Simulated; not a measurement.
Reaction (atomization): `FC(F)(F)C1=CC(C(F)(F)F)=[O+][In-]([F])([F])[O]1` → 5 C• + 8 F• + H• + In• + 2 O•

Computed with an electronic-structure code on PBE0-D4/def2-TZVP structures; ΔE is electronic, products minus reactants. CCSD(T)/CBS adds triple-zeta CCSD(T) − MP2 to the extrapolated MP2 energy (def2 sets, frozen cores). This one scheme is used for every species, atoms too. For atomizations the MP2-based limit and the directly extrapolated one differ by several kJ/mol either way, and by 10 to 25 for some Ge, Se and Sn compounds, so smaller differences from it don't rank the levels. No spin–orbit coupling; open shells (•) take unrestricted orbitals. Spin–orbit coupling would lower the free atoms: a little for C, F, O; strongly for In. Elements past krypton have def2 core potentials. Bonds to In are less sure, by a few kJ/mol each and by 10 to 20 or more in all where they break to atoms, as the def2 sets lack core-valence functions.

| species | MP2/def2-TZVPP energy (Eh) |
| --- | --- |
| `FC(F)(F)C1=CC(C(F)(F)F)=[O+][In-]([F])([F])[O]1` | -1328.45023 |
| C• | -37.75859 |
| F• | -99.60959 |
| H• | -0.49981 |
| In• | -189.45847 |
| O• | -74.95729 |

Q: Work out ΔE.

A: ΔE = 8 × (-99.60959) + 5 × (-37.75859) + 2 × (-74.95729) + (-0.49981) + (-189.45847) − (-1328.45023) = 2.90770 Eh = +7634.2 kJ/mol. CCSD(T)/CBS gives +7466.1 kJ/mol.

Largest T1 diagnostic among the species: 0.016.

At CCSD(T), def2-SVP lies −370.7 kJ/mol from the extrapolated value and def2-TZVPP −244.5 kJ/mol: correlation converges slowly with the basis, and small sets miss more of it in the bonded molecule than in its fragments. From BLYP to BHLYP (50 % exact exchange), in def2-TZVPP and without D4, ΔE moves by −528.1 kJ/mol: exact exchange takes away binding that semilocal exchange gives to molecules. The D4 term adds +85.1 kJ/mol with B3LYP and +46.0 kJ/mol with PBE0; it sums over pairs of atoms, weighted by their polarisabilities, and B3LYP, whose exchange is more repulsive, gets the larger term.

B3LYP here is the variant with VWN-RPA as its local correlation; programs differ in this.

Wall times of runs on species here (17 atoms): PBE0-D4/def2-TZVPP single point, 3.6 s; CCSD(T)/def2-SVP single point, 13 s; PBE0-D4/def2-TZVP relaxation, 37 s; CCSD(T)/def2-TZVPP single point, 1.9 min. They ran on one NVIDIA H100 GPU, with 11 threads of AMD EPYC 7R13. The hosts were shared, and the program was a development build.
